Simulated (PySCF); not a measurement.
Compound: C2H7F3O2Si3.
Numbering: `[O:1]=[C:2]([SiH2:3][SiH2:4][O:5][SiH3:6])[C:7]([F:8])([F:9])[F:10]` (hydrogens: H11, H12 on Si3; H13, H14 on Si4; H15, H16, H17 on Si6)

Computed with PySCF at PBE0/pcSseg-1, non-relativistic, on one gas-phase PBE0-D3(BJ)/def2-SVP geometry that isn't relaxed in the solvent. The solvent is an IEF-PCM continuum (Bondi radii, 1.10 Å for H, scaled by 1.2). Specific hydrogen bonds and non-electrostatic terms are outside this model.

Gas phase at PBE0/pcSseg-1: HOMO -7.79 eV, LUMO -2.31 eV, dipole 2.60 D.

Question: What does the continuum do to the energy, the frontier levels and the dipole at PBE0/pcSseg-1 in cyclohexane and chloroform?

Answer: 
```json
{"solvent": "cyclohexane", "ε": "2.017", "E(solvent) − E(gas) (kcal/mol)": "-1.37", "polarisation term (kcal/mol)": "-1.43", "distortion of the solute (kcal/mol)": "0.06", "HOMO (eV)": "-7.75", "LUMO (eV)": "-2.26", "dipole (D)": "2.84"}
{"solvent": "chloroform", "ε": "4.711", "E(solvent) − E(gas) (kcal/mol)": "-2.52", "polarisation term (kcal/mol)": "-2.73", "distortion of the solute (kcal/mol)": "0.21", "HOMO (eV)": "-7.72", "LUMO (eV)": "-2.23", "dipole (D)": "3.01"}
```

The polarisation term is half the interaction of the solute with the surface charges that it induces; the rest is the cost of distorting the solute's density. The sum is the electrostatic part of solvation alone. From cyclohexane to chloroform the lowering changes by a factor 1.84, Onsager's factor (ε − 1)/(2ε + 1) by 1.76 and ε itself by 2.3.

Question: Which radius a makes the point-dipole formula ΔE = −[(ε − 1)/(2ε + 1)]·μ²/a³ give the value in chloroform, with the gas-phase dipole?

Answer: μ = 1.025 au and |ΔE| = 0.00402 Eh give a = 2.40 Å; the farthest nucleus lies 4.90 Å from the centroid of the nuclei, so such a sphere wouldn't even hold the nuclei. The formula assumes a rigid point dipole at the centre of a sphere.

Question: Which Hirshfeld charges (PBE0/pcSseg-1) respond most in chloroform (means over atoms taken as equivalent)?

Answer: 
```csv
atoms,environment,gas (e),solvent (e),change
O1,carbonyl oxygen,-0.189,-0.208,-0.019
Si3,SiH2 silicon,+0.216,+0.223,+0.007
C2,carbonyl carbon,+0.054,+0.059,+0.005
H11/H12,Si–H hydrogen,-0.064,-0.060,+0.004
Si4,oxygen-bound silicon,+0.328,+0.331,+0.003
O5,siloxane oxygen,-0.306,-0.309,-0.003
Si6,oxygen-bound silicon,+0.393,+0.395,+0.002
C7,CF3 carbon,+0.243,+0.245,+0.002
F8/F9/F10,fluorine of a CF3 group,-0.080,-0.082,-0.002
H15/H16/H17,Si–H hydrogen,-0.076,-0.075,+0.001
H13/H14,Si–H hydrogen,-0.072,-0.072,0.000
```

Question: How do the nuclear quadrupole coupling constants eQVzz/h respond in chloroform?

Answer: 
| nucleus | Q (barn) | gas (MHz) | solvent (MHz) | η gas | η solvent |
| --- | --- | --- | --- | --- | --- |
| 17O at O1 | -0.0256 | 12.71 | 12.54 | 0.67 | 0.64 |
| 17O at O5 | -0.0256 | -7.03 | -7.00 | 0.22 | 0.22 |

Conformer computed: `[O:1]=[C:2]([SiH2:3][SiH2:4][O:5][SiH3:6])[C:7]([F:8])([F:9])[F:10]`: O1–C2–Si3–Si4 -82°, C2–Si3–Si4–O5 179°, Si3–Si4–O5–Si6 58°, O1–C2–C7–F8 10°.

Time and hardware: 3 timed runs behind this (PBE0/pcSseg-1 NMR shielding; inputs of 17 atoms) took 2.2 to 2.3 min of wall time each, on one thread of Intel Xeon at 2.5 GHz. The hosts were shared, so the times are rough.
